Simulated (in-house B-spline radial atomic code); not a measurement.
Successive ionisation energies of americium; each step leads to the configuration of the next row (after the last: [Ne] 3s1). Dirac energy differences include first-order Breit, QED and recoil terms. NIST's values go from ground level to ground level; the uncertainty of those that are theory runs from under 0.1 % in few-electron ions to several per cent in heavy many-electron ones. Computed with a B-spline radial code for spherical atoms: Dirac-Hartree-Fock, jj configuration that fills j = l - 1/2 first, finite nuclei.

A number in brackets counts the electrons of a j subshell.

```tsv
ion	configuration	ionisation energy (eV)	tabulated value (eV)	computed minus tabulated (eV)	highest orbital	largest mean radius (bohr)
Am73+	[Ar] 3d3/2(4)	9376.0	9380	-4	3d3/2	0.1421
Am74+	[Ar] 3d3/2(3)	9568.7	9560	9	3d3/2	0.14144
Am75+	[Ar] 3d3/2(2)	9763.0	9770	-7	3d3/2	0.14077
Am76+	[Ar] 3d3/2(1)	9959.0	9960	-1	3d3/2	0.14012
Am77+	[Ne] 3s2 3p6	10489.1	10490	-1	3p3/2	0.13946
Am78+	[Ne] 3s2 3p1/2(2) 3p3/2(3)	10657.6	10650	8	3p3/2	0.13889
Am79+	[Ne] 3s2 3p1/2(2) 3p3/2(2)	10827.2	10830	-3	3p3/2	0.13837
Am80+	[Ne] 3s2 3p1/2(2) 3p3/2(1)	10997.7	11000	-2	3p3/2	0.13784
Am81+	[Ne] 3s2 3p1/2(2)	12398.5	12400	-2	3p1/2	0.13118
Am82+	[Ne] 3s2 3p1/2(1)	12600.1	12600	0	3p1/2	0.13077
Am83+	[Ne] 3s2	13002.3	13000	2	3s1/2	0.13036
```

Time and hardware: 12 timed runs behind this needed 0.14 to 0.67 s of wall time each (median 0.26 s), on one thread (processor not recorded).
